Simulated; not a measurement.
Total energies of Mo(C6H5F)(CO)3 (C9H5FMoO3) from the program at PBE-D4/def2-TZVP, gas phase (1 Eh = 27.2114 eV = 2625.5 kJ/mol). The reference geometry is relaxed at PBE-D4/def2-SVP.

```tsv
state	geometry	energy (Eh)
charge 0 singlet	reference	-739.39606
charge 1 doublet	reference	-739.10758
charge 0 triplet	relaxed at PBE-D4/def2-SVP	-739.31073
free Mo atom (septet)	–	-68.12409
free C atom (triplet)	–	-37.79597
free F atom (doublet)	–	-99.66912
free H atom (doublet)	–	-0.49962
free O atom (triplet)	–	-75.00967
```

In the def2 sets Mo takes a core potential; there is no spin–orbit coupling. Single mean-field runs in def2-TZVP are fitted with def2-universal-jkfit.

Task: Work out the vertical ionisation energy to the doublet.

Result: E(charge 1 doublet) − E(charge 0 singlet) = -739.10758 − (-739.39606) = 0.28848 Eh = 7.85 eV. For comparison, −ε of the highest occupied level is 5.43 eV at this level, 2.42 eV less.

Task: Which of the charge 0 states is lowest, and how far above it are the others?

Result: The singlet. triplet: -739.31073 − (-739.39606) = 0.08533 Eh = 224.0 kJ/mol. A quintet, which d6 allows, wasn't run and may lie lower. The triplet differs in its bonds from the reference.

Task: What is the binding energy per atom against free atoms?

Result: Atoms: 1 × (-68.12409) + 9 × (-37.79597) + 1 × (-99.66912) + 5 × (-0.49962) + 3 × (-75.00967) = -735.48405 Eh. Binding: -735.48405 − (-739.39606) = 3.91201 Eh = 106.45 eV, or 5.60 eV for each of 19 atoms (no zero-point energy, no counterpoise term).

Time and hardware: 3 timed runs behind this (PBE-D4/def2-TZVP single point; inputs of 19 atoms) took 3 to 7 s of wall time each, on one NVIDIA H100 GPU, with 2 threads of AMD EPYC 7R13. Launch command: `dft run in.yaml --threads 2 --pin off --events-out ev --progress --plain --max-ram 22528MiB --backend cuda --devices 0, --max-vram 18GiB`. The hosts and some GPUs were shared, and the program was a development build.
